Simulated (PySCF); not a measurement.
F2H, charge -1, multiplicity 1. Atoms are numbered in the order given.

```xyz
3

F      0.0000     0.0000    -1.1602
H      0.0000     0.0000     0.0000
F      0.0000     0.0000     1.1602
```
Charge -1, spin multiplicity 1.

Geometry optimised at PBE-D3(BJ)/def2-TZVPD.

Computed with B3LYP/def2-TZVPD in PySCF.

ESP charges are fitted to the potential on shells at 1.4 to 2.0 van der Waals radii. Atomic charges (e):

```tsv
atom	ESP fit	IAO
F1	-0.73	…
H2	0.45	…
F3	-0.73	…
```

**Question.** Complete the blanks. (An estimate is asked for; the answer gives what the named calculation found.)

**Answer.** 
- F1, IAO: -0.70
- H2, IAO: 0.41
- F3, IAO: -0.70
